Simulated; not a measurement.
Coupled-cluster diagnostics for TiCp(OEt)3 (C11H20O3Ti).

Geometry of the singlet (PBE-D4/def2-SVP):

```
atom   x (Å)   y (Å)   z (Å)
 Ti1   0.478   0.077   0.007
  C2   2.789  -0.267   0.598
  C3   1.991  -1.042   1.488
  C4   1.223  -0.142   2.288
  C5   1.537   1.185   1.883
  C6   2.500   1.106   0.830
  H7   3.449  -0.663  -0.182
  H8   1.959  -2.138   1.533
  H9   0.498  -0.425   3.061
 H10   1.090   2.104   2.282
 H11   2.924   1.955   0.280
 O12   0.904  -0.964  -1.437
 C13   0.239  -0.992  -2.681
 C14  -0.961  -1.934  -2.670
 H15  -0.093   0.039  -2.960
 H16   0.970  -1.316  -3.461
 H17  -1.446  -1.967  -3.667
 H18  -0.646  -2.964  -2.401
 H19  -1.709  -1.597  -1.924
 O20   0.029   1.657  -0.741
 C21   0.092   3.051  -0.782
 C22  -1.108   3.687  -0.086
 H23   1.040   3.411  -0.311
 H24   0.130   3.378  -1.849
 H25  -1.061   4.793  -0.150
 H26  -2.054   3.347  -0.554
 H27  -1.136   3.399   0.985
 O28  -1.115  -0.563   0.583
 C29  -1.861  -1.372   1.442
 C30  -1.569  -2.859   1.245
 H31  -1.662  -1.087   2.506
 H32  -2.946  -1.173   1.267
 H33  -2.194  -3.476   1.923
 H34  -1.780  -3.165   0.200
 H35  -0.503  -3.082   1.454
```

Correlated methods freeze 19 core orbitals; core or outer-core shells of Ti are correlated, in sets that lack core-valence functions.

Problem. Estimate the CCSD(T) correlation energy, the shares of MP2 and (T), T1 and the reference's ⟨S²⟩ for: charge 0, singlet, own geometry in def2-SVP; and the rough time on 2 threads of AMD EPYC 7R13 on a shared host and a share (18 GiB) of an NVIDIA H100 80GB HBM3.

Solution. 
| state | basis | correlation (eV) | MP2 share (%) | (T) share (%) | T1 | ⟨S²⟩ (pure) | wall time |
| --- | --- | --- | --- | --- | --- | --- | --- |
| charge 0, singlet, own geometry | def2-SVP | -71.986 | 92.2 | 4.1 | 0.018 | 0.00 (0.00) | 41 s |
Customary marks for T1 are 0.02 (closed shells), 0.045 (open shells) and about 0.05 (3d metals). T1 stays under 0.02 throughout.
